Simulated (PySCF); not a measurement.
Intended: C2H3ClSi, singlet, at a GFN2-xTB geometry, BHANDHLYP/def2-SVP in PySCF.

PySCF was given this input:
```python
from pyscf import gto, scf, dft

mol = gto.M(
    atom='''
Si   -0.43517980   -0.50724299    0.49759953
Cl   -1.17150574    0.88867588   -0.76748157
C     1.40900812   -0.48127805    0.37387022
C     2.60739201   -0.45170414    0.28159656
H    -0.92137707   -1.82075858    0.08377788
H    -0.82551567   -0.15931994    1.86125154
H     3.65660675   -0.42811639    0.20296317
''',
    basis='def2-svp',
    verbose=4,
)

mf = dft.RKS(mol)
mf.xc = '0.5*HF + 0.5*B88 + LYP'
mf.kernel()
```

Output, abridged:

```
[INPUT]  2 Cl    -1.171505740000   0.888675880000  -0.767481570000 AA   -2.213825001956   1.679354026707  -1.450329972951 Bohr   0.0
[INPUT]  3 C      1.409008120000  -0.481278050000   0.373870220000 AA    2.662639454088  -0.909483704265   0.706512321931 Bohr   0.0
[INPUT]  4 C      2.607392010000  -0.451704140000   0.281596560000 AA    4.927256798279  -0.853597113932   0.532140376020 Bohr   0.0
[INPUT]  5 H     -0.921377070000  -1.820758580000   0.083777880000 AA   -1.741150319754  -3.440735055152   0.158317248497 Bohr   0.0
[INPUT]  6 H     -0.825515670000  -0.159319940000   1.861251540000 AA   -1.559998527837  -0.301071052782   3.517255659525 Bohr   0.0
[INPUT]  7 H      3.656606750000  -0.428116390000   0.202963170000 AA    6.909985302736  -0.809022726537   0.383544804674 Bohr   0.0

nuclear repulsion = 175.874480744518
number of shells = 37
number of NR pGTOs = 141
number of NR cGTOs = 79
basis = def2-svp
ecp = {}

******** <class 'pyscf.dft.rks.RKS'> ********
method = RKS
initial guess = minao
damping factor = 0
level_shift factor = 0
DIIS = <class 'pyscf.scf.diis.CDIIS'>
diis_start_cycle = 1
diis_space = 8
diis_damp = 0
SCF conv_tol = 1e-09
SCF conv_tol_grad = None
SCF max_cycles = 50
direct_scf = True
direct_scf_tol = 1e-13
XC library pyscf.dft.libxc version 7.1.2
    S. Lehtola, C. Steigemann, M. J. T. Oliveira, and M. A. L. Marques,  SoftwareX 7, 1–5 (2018)
XC functionals = 0.5*HF + 0.5*B88 + LYP
Traceback (most recent call last):
  File "input.py", line 19, in <module>
  File "<string>", line 2, in kernel
  File "site-packages/pyscf/scf/hf.py", line 2089, in scf
  File "site-packages/pyscf/dft/rks.py", line 556, in dump_flags
  File "site-packages/pyscf/dft/rks.py", line 367, in dump_flags
  File "site-packages/pyscf/dft/libxc.py", line 301, in xc_reference
  File "site-packages/pyscf/dft/libxc.py", line 1435, in _get_xc
  File "site-packages/pyscf/dft/libxc.py", line 1426, in _get_system_xc
  File "site-packages/pyscf/dft/libxc.py", line 1279, in __init__
  File "site-packages/pyscf/dft/libxc.py", line 686, in parse_xc
  File "site-packages/pyscf/dft/libxc.py", line 637, in parse_token
KeyError: "LibXCFunctional: name 'LYP' not found."
```

Question: Find the mistake and give the fix.

Answer: The text has no comma between exchange and correlation. The program stops before any SCF cycle: `KeyError: "LibXCFunctional: name 'LYP' not found."`. Mend: '0.5*HF + 0.5*B88, LYP'.
```diff
 mf = dft.RKS(mol)
-mf.xc = '0.5*HF + 0.5*B88 + LYP'
+mf.xc = 'bhandhlyp'
 mf.kernel()
```
The mended run converges to -827.34636 Eh.
